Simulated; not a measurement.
Os16+, 60 electrons, occupied as [Kr] 4d10 4f12 5s2. All-electron calculation, Dirac Kohn-Sham, exchange-only PBE, spin-unpolarised, spherical densities, finite nucleus; open shells fill j = l - 1/2 first; Fermi nuclear charge, rms radius 5.4126 fm. Program: a radial shooting solver on a logarithmic mesh with Libxc functionals.

Normalised radial functions P(r) = r R(r) (large component), r in bohr:

```
   r/bohr * 4f5/2 (the largest magnitude, 1.43, reaches the edge; | marks zero)
 0.002842 *
 0.003701 *
 0.004819 *
 0.006275 *
 0.008171 *
  0.01064 *
  0.01385 *
  0.01804 *
  0.02368 *
  0.03083 *
  0.04015 |*
  0.05228 |*
  0.06808 |  *
  0.08864 |     *
   0.1154 |           *
   0.1503 |                    *
   0.1957 |                               *
   0.2548 |                                            *
   0.3318 |                                                     *
   0.4321 |                                                      *
   0.5672 |                                              *
   0.7385 |                                *
   0.9616 |                 *
    1.252 |      *
     1.63 | *
    2.123 *
    2.765 *
```

4f5/2: eigenvalue -391.59 eV, 0 radial nodes, <r> = 0.502 bohr, 90 % of the charge inside 0.793 bohr.

Cost: the run behind this took 0.13 s on one thread (processor not recorded).
